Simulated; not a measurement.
Results of a calculation; reference values are marked as such.
Problem. These are the eigenvalues of the occupied orbitals of an atom or ion with whole-number occupations (eV). Level of theory: non-relativistic Kohn-Sham, TPSS, spin-polarised, spherical densities, point nucleus; meta-GGA in the generalised Kohn-Sham scheme (a radial shooting solver on a logarithmic mesh with Libxc functionals).

| orbital | eigenvalue |
|---|---|
| 1s up | -118165.4 |
| 1s down | -118164.7 |
| 2s up | -21710.33 |
| 2s down | -21710.05 |
| 2p up | -21089.48 |
| 2p down | -21088.90 |
| 3s up | -6399.728 |
| 3s down | -6399.347 |
| 3p up | -6092.573 |
| 3p down | -6092.041 |
| 3d up | -5522.026 |
| 3d down | -5521.480 |
| 4s up | -2433.286 |
| 4s down | -2432.439 |
| 4p up | -2286.852 |
| 4p down | -2285.893 |
| 4d up | -2014.343 |
| 4d down | -2013.303 |
| 4f up | -1636.597 |
| 4f down | -1635.568 |
| 5s up | -1237.720 |
| 5s down | -1230.075 |
| 5p up | -1171.546 |

Which element is it, and in what charge state? The configuration may be excited. Open shells, if any, are filled with parallel spins first.

Solution. Z = 99, einsteinium, charge +35: Es35+ in [Kr] 4d10 4f14 5s2 5p2. The list shows which subshells hold electrons but not how many an open one holds; the 1s level, -4342.5 hartree, gives Z - s = 93.2 by -(Z - s)^2/2, which with screening narrows Z to a few neighbours, and the depths of the outer levels then fix element, charge and occupations together.

Cost: the run behind this took 0.23 s of wall time on one thread (processor not recorded).
